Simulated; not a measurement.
Species: neutral nickel. Configuration: [Ar] 3d8 4s2 (the NIST ground configuration). Calculated with a radial shooting solver on a logarithmic mesh with Libxc functionals: scalar-relativistic Kohn-Sham, BLYP, spin-polarised, spherical densities, finite nucleus; open shells are filled with parallel spins first; Fermi nuclear charge, rms radius 3.7757 fm.

Normalised radial functions P(r) = r R(r), r in bohr:

```
   r/bohr * 3d down (the largest magnitude, 0.97, reaches the edge; | marks zero)
 0.005371 *
 0.006154 *
  0.00705 *
 0.008077 *
 0.009254 *
   0.0106 *
  0.01215 *
  0.01392 *
  0.01594 *
  0.01827 *
  0.02093 *
  0.02398 *
  0.02747 *
  0.03147 *
  0.03606 *
  0.04131 |*
  0.04771 |*
  0.05466 |*
  0.06262 | *
  0.07174 | *
  0.08219 |  *
  0.09417 |    *
   0.1079 |     *
   0.1236 |       *
   0.1416 |          *
   0.1622 |             *
   0.1859 |                 *
    0.213 |                     *
    0.244 |                          *
   0.2795 |                                *
   0.3202 |                                     *
   0.3669 |                                          *
   0.4237 |                                               *
   0.4855 |                                                   *
   0.5562 |                                                     *
   0.6372 |                                                      *
     0.73 |                                                     *
   0.8364 |                                                   *
   0.9582 |                                               *
    1.098 |                                          *
    1.258 |                                     *
    1.441 |                                *
    1.651 |                          *
    1.891 |                     *
    2.167 |                 *
    2.483 |             *
    2.844 |         *
    3.259 |      *
    3.763 |    *
    4.312 |  *
     4.94 | *
    5.659 |*
    6.484 |*
    7.428 *
    8.511 *
    9.751 *
```

3d down: eigenvalue -7.715 eV, 0 radial nodes, <r> = 1.04 bohr, 90 % of the charge inside 1.85 bohr.

The run behind this took 0.21 s (wall time) on one thread (processor not recorded).
